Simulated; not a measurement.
Reactions of Cl2GeH4OSSi, SMILES `O[SiH](Cl)[S][GeH2][Cl]`.

Program: an electronic-structure code. Geometries: PBE0-D4/def2-TZVP. ΔE: electronic, gas phase. CCSD(T)/CBS is the MP2 limit (def2-TZVPP, def2-QZVPP) plus CCSD(T) − MP2 in def2-TZVPP, frozen cores. This one scheme is used for every species, atoms too. Functionals use def2-TZVPP. B3LYP here is the variant with VWN-RPA as its local correlation; programs differ in this. No spin–orbit coupling; open shells (•) take unrestricted orbitals. Spin–orbit coupling would lower the free atoms: a little for Cl, O, S, Si; clearly for Ge. Bonds to Ge, Se are less sure, by a few kJ/mol each and by 10 to 20 or more in all where they break to atoms, as the def2 sets lack core-valence functions. Scalar relativity is left out up to krypton. Each species was taken in one conformer, which may not be the lowest.

```tsv
reaction	B2PLYP (kJ/mol)	PBE-D4 (kJ/mol)	B3LYP-D4 (kJ/mol)	CCSD(T)/CBS(def2) (kJ/mol)
`O[SiH](Cl)[S][GeH2][Cl]` + H₂ → `[Cl][GeH3]` + `O[SiH](S)Cl`	30	43	41	40
`O[SiH](Cl)[S][GeH2][Cl]` + H₂Se → `[Cl][GeH2][SeH]` + `O[SiH](S)Cl`	-3	3	4	3
`O[SiH](Cl)[S][GeH2][Cl]` → `[Cl][GeH]` + `O[SiH](S)Cl`	155	162	153	171
`O[SiH](Cl)[S][GeH2][Cl]` + `F[SiH2]Cl` → `O[Si@H](Cl)[Si@H](F)Cl` + `[SH][GeH2][Cl]`	85	74	83	91
`O[SiH](Cl)[S][GeH2][Cl]` + `CO[SiH](C)O` → `CO[Si@@H](O)[Si@@H](O)Cl` + `C[S][GeH2][Cl]`	147	137	144	152
`O[SiH](Cl)[S][GeH2][Cl]` + `CCl` → `O[SiH](Cl)CCl` + `[SH][GeH2][Cl]`	69	73	73	73
`O[SiH](Cl)[S][GeH2][Cl]` + HCl → `O[SiH](Cl)Cl` + `[SH][GeH2][Cl]`	-41	-29	-32	-31
`O[SiH](Cl)[S][GeH2][Cl]` → 2 Cl• + Ge• + 4 H• + O• + S• + Si•	3159	3256	3187	3250
`O[SiH](Cl)[S][GeH2][Cl]` + CH₃OH → `C[O][GeH2][Cl]` + `O[SiH](S)Cl`	22	37	32	31
`O[SiH](Cl)[S][GeH2][Cl]` → `[S][GeH2][Cl]`• + `O[SiH]Cl`•	375	384	378	407
```

Largest T1 diagnostic: 0.014, for `O[SiH]Cl`•.

Wall times of runs on species here (2 to 14 atoms): PBE-D4/def2-TZVPP single point (21 runs), 0.1 to 15 s each on 2 to 4 threads, plus one NVIDIA H100 GPU for 3 of the runs; PBE0-D4/def2-TZVP vibrational analysis (15 runs), 0.15 s to 2.9 min each on 2 to 4 threads. They ran on various AMD EPYC and Arm Neoverse processors (where recorded). Some hosts and some GPUs were shared, so the times are rough. The program was a development build.
